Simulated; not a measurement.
Reaction (silylene formation by 1,1-elimination): `C[Si](N)(F)BO` → `C[Si]F` + `NBO`

Program: an electronic-structure code. Geometries: PBE0-D4/def2-TZVP. ΔE: electronic, gas phase. CBS: MP2 limit from def2 TZ/QZ plus the TZ coupled-cluster correction, frozen cores. This one scheme is used for every species. Functionals use def2-TZVPP. Each species was taken in one conformer, which may not be the lowest.

`C[Si](N)(F)BO`:

Cartesian coordinates in Å:
```
C 0.535 -0.817 -1.658
Si 0.164 -0.471 0.131
N -1.480 -0.802 0.438
F 1.167 -1.439 0.960
B 0.551 1.409 0.790
O -0.329 1.957 1.662
H 0.284 -1.851 -1.913
H 1.597 -0.674 -1.871
H -0.040 -0.159 -2.314
H -1.934 -0.415 1.249
H -1.947 -1.631 0.107
H 1.518 2.053 0.462
H -0.087 2.840 1.956
```

`C[Si]F`:

Z-matrix (Å, degrees):
```
C
Si 1 1.886
H 1 1.097 2 109.6
H 1 1.092 2 112.7 3 -121.4
H 1 1.097 2 109.8 3 116.9
F 2 1.620 1 98.3 3 -59.0
```

`NBO`:

Cartesian coordinates in Å:
```
N 0.942 -0.078 -0.499
B -0.296 0.243 0.064
O -0.937 -0.699 0.827
H 1.382 -0.972 -0.366
H 1.462 0.564 -1.066
H -0.777 1.328 -0.127
H -1.775 -0.386 1.167
```

```
             level  ΔE (kcal/mol)  difference from CCSD(T)/CBS
            PBE-D4           27.4                         -1.3
         r2SCAN-D4           31.1                          2.4
               PBE           24.8                         -3.9
              PBE0           27.9                         -0.8
    MP2/def2-TZVPP           30.2                          1.5
     HF/def2-QZVPP           24.7                         -4.0
    MP2/def2-QZVPP           30.7                          2.0
SCS-MP2/def2-QZVPP           28.9                          0.2
      HF/CBS(def2)           24.7                         -4.0
     MP2/CBS(def2)           31.2                          2.5
       CCSD(T)/CBS           28.7                            0
```

Largest T1 diagnostic among the species: 0.014.

In def2-TZVPP, CCSD(T) changes the Hartree–Fock value by +2.7 kcal/mol (the triples alone add +0.5 kcal/mol) and MP2 changes it by +5.3 kcal/mol. From PBE to PBE0 (25 % exact exchange), in def2-TZVPP and without D4, ΔE moves by +3.1 kcal/mol. The D4 term adds +4.1 kcal/mol with B3LYP and +2.3 kcal/mol with PBE0; it sums over pairs of atoms, weighted by their polarisabilities, and B3LYP, whose exchange is more repulsive, gets the larger term.

B3LYP here is the variant with VWN-RPA as its local correlation; programs differ in this.

CCSD(T)/CBS has its own doubt, a few kJ/mol and more with outer-core shells, so smaller differences from it don't rank the levels.

Wall times of runs on species here (6 to 13 atoms): PBE-D4/def2-TZVPP single point (3 runs), 1.3 to 1.8 s each on 2 to 4 threads, plus one NVIDIA H100 GPU for one of the runs; r2SCAN-D4/def2-TZVPP single point (3 runs), 2 to 2.9 s each on 2 to 4 threads, plus one NVIDIA H100 GPU for one of the runs; PBE0-D4/def2-TZVP relaxation (3 runs), 7.5 to 15 s each on 2 to 4 threads, plus one NVIDIA H100 GPU for one of the runs; CCSD(T)/def2-QZVPP single point (2 runs), 6.5 s to 2 min each on 2 to 4 threads, plus one NVIDIA H100 GPU for one of the runs. They ran on AMD EPYC 7R13 or Arm Neoverse N1 (where recorded). Some hosts and some GPUs were shared, so the times are rough. The program was a development build.
